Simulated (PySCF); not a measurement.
PySCF input (CCSD(T)/cc-pVDZ):

```python
from pyscf import gto, scf, mp, cc as ccmod

mol = gto.M(
    atom='''
    S     0.00303761   -0.00614235    0.36569188
    O     0.01672100    1.24449272   -0.34505602
    O    -0.02279623   -1.23220801   -0.38632774
    ''',
    basis='cc-pvdz',
    charge=0,
    spin=0,
    verbose=4,
)

mf = scf.RHF(mol)
mf.conv_tol = 1e-10
mf.max_cycle = 100
mf.kernel()
mp2 = mp.MP2(mf, frozen=7).run()
cc = ccmod.CCSD(mf, frozen=7)
cc.max_cycle = 100
cc.kernel()
et = cc.ccsd_t()
print(f'E(CCSD(T)) = {cc.e_tot + et:.9f}')
```

Output:

```
PySCF version 2.14.0

[INPUT] verbose = 4
[INPUT] num. atoms = 3
[INPUT] num. electrons = 32
[INPUT] charge = 0
[INPUT] spin (= nelec alpha-beta = 2S) = 0
[INPUT] symmetry False subgroup None
[INPUT] Mole.unit = angstrom
[INPUT] Symbol           X                Y                Z      unit          X                Y                Z       unit  Magmom
[INPUT]  1 S      0.003037610000  -0.006142350000   0.365691880000 AA    0.005740250973  -0.011607359261   0.691057499177 Bohr   0.0
[INPUT]  2 O      0.016721000000   1.244492720000  -0.345056020000 AA    0.031598110529   2.351750404815  -0.652061375432 Bohr   0.0
[INPUT]  3 O     -0.022796230000  -1.232208010000  -0.386327740000 AA   -0.043078631373  -2.328535667395  -0.730053622922 Bohr   0.0

nuclear repulsion = 107.84124506963
number of shells = 15
number of NR pGTOs = 93
number of NR cGTOs = 46
basis = cc-pvdz
ecp = {}

******** <class 'pyscf.scf.hf.RHF'> ********
method = RHF
initial guess = minao
damping factor = 0
level_shift factor = 0
DIIS = <class 'pyscf.scf.diis.CDIIS'>
diis_start_cycle = 1
diis_space = 8
diis_damp = 0
SCF conv_tol = 1e-10
SCF conv_tol_grad = None
SCF max_cycles = 100
direct_scf = True
direct_scf_tol = 1e-13
Set gradient conv threshold to 1e-05
Initial guess from minao.
init E= -547.894201771731
  HOMO = -0.336772094589449  LUMO = -0.114991215349858  gap/eV = 6.03497
cycle= 1 E= -547.058063772752  delta_E= 0.836  |g|= 0.756  |ddm|= 2.27
  HOMO = -0.462928699505092  LUMO = -0.0141750665366316  gap/eV = 12.21121
cycle= 2 E= -547.119329603561  delta_E= -0.0613  |g|= 0.553  |ddm|= 0.868
  HOMO = -0.486786617355159  LUMO = 0.00783140230367518  gap/eV = 13.45924
cycle= 3 E= -547.178222049781  delta_E= -0.0589  |g|= 0.0486  |ddm|= 0.359
  HOMO = -0.478844023770659  LUMO = 0.0221397759686135  gap/eV = 13.63246
cycle= 4 E= -547.178900424803  delta_E= -0.000678  |g|= 0.0124  |ddm|= 0.0475
  HOMO = -0.482618890949613  LUMO = 0.0211485944786403  gap/eV = 13.70821
cycle= 5 E= -547.178982685124  delta_E= -8.23e-05  |g|= 0.00294  |ddm|= 0.0216
  HOMO = -0.482752189784545  LUMO = 0.0212848536309198  gap/eV = 13.71555
cycle= 6 E= -547.178990156013  delta_E= -7.47e-06  |g|= 0.000848  |ddm|= 0.0061
  HOMO = -0.482902474165835  LUMO = 0.0213318190625387  gap/eV = 13.72091
cycle= 7 E= -547.17899075032  delta_E= -5.94e-07  |g|= 0.000187  |ddm|= 0.00188
  HOMO = -0.482886954859804  LUMO = 0.0213593957625324  gap/eV = 13.72124
cycle= 8 E= -547.17899077052  delta_E= -2.02e-08  |g|= 2.08e-05  |ddm|= 0.000382
  HOMO = -0.482890635101577  LUMO = 0.0213544590391801  gap/eV = 13.72121
cycle= 9 E= -547.178990770775  delta_E= -2.55e-10  |g|= 5.82e-06  |ddm|= 4.04e-05
  HOMO = -0.482891145806724  LUMO = 0.0213544357269848  gap/eV = 13.72122
cycle= 10 E= -547.178990770801  delta_E= -2.61e-11  |g|= 2.21e-06  |ddm|= 1.48e-05
  HOMO = -0.482891200830763  LUMO = 0.0213545162992994  gap/eV = 13.72122
Extra cycle  E= -547.178990770806  delta_E= -4.09e-12  |g|= 1.13e-06  |ddm|= 3.96e-06
converged SCF energy = -547.178990770806

******** <class 'pyscf.mp.mp2.RMP2'> ********
nocc = 9, nmo = 39
frozen orbitals 7
E(RMP2) = -547.698183440706  E_corr = -0.519192669900461
E(SCS-RMP2) = -547.676343566248  E_corr = -0.497352795442281
E_corr(same-spin) = -0.145013548198006
E_corr(oppo-spin) = -0.374179121702455

******** <class 'pyscf.cc.ccsd.CCSD'> ********
CC2 = 0
CCSD nocc = 9, nmo = 39
frozen orbitals 7
max_cycle = 100
direct = 0
conv_tol = 1e-07
conv_tol_normt = 1e-05
diis_space = 6
diis_start_cycle = 0
diis_start_energy_diff = 1e+09
Init t2, MP2 energy = -547.69818345975  E_corr(MP2) -0.519192688944958
Init E_corr(CCSD) = -0.519192688945622
cycle = 1  E_corr(CCSD) = -0.491480026592586  dE = 0.0277126624  norm(t1,t2) = 0.0921122
cycle = 2  E_corr(CCSD) = -0.517568977415656  dE = -0.0260889508  norm(t1,t2) = 0.0399207
cycle = 3  E_corr(CCSD) = -0.513790605107575  dE = 0.00377837231  norm(t1,t2) = 0.0230962
cycle = 4  E_corr(CCSD) = -0.516273510148961  dE = -0.00248290504  norm(t1,t2) = 0.00717122
cycle = 5  E_corr(CCSD) = -0.516553244942775  dE = -0.000279734794  norm(t1,t2) = 0.00161974
cycle = 6  E_corr(CCSD) = -0.516324690625993  dE = 0.000228554317  norm(t1,t2) = 0.000518239
cycle = 7  E_corr(CCSD) = -0.516315358740233  dE = 9.33188576e-06  norm(t1,t2) = 0.000134366
cycle = 8  E_corr(CCSD) = -0.516327065110694  dE = -1.17063705e-05  norm(t1,t2) = 4.10591e-05
cycle = 9  E_corr(CCSD) = -0.516323729996296  dE = 3.3351144e-06  norm(t1,t2) = 1.63731e-05
cycle = 10  E_corr(CCSD) = -0.516323923693192  dE = -1.93696896e-07  norm(t1,t2) = 5.65346e-06
cycle = 11  E_corr(CCSD) = -0.516323959991128  dE = -3.62979355e-08  norm(t1,t2) = 1.47901e-06
CCSD converged
E(CCSD) = -547.6953147307967  E_corr = -0.5163239599911278
CCSD(T) correction = -0.02056824397723
E(CCSD(T)) = -547.715882975
```
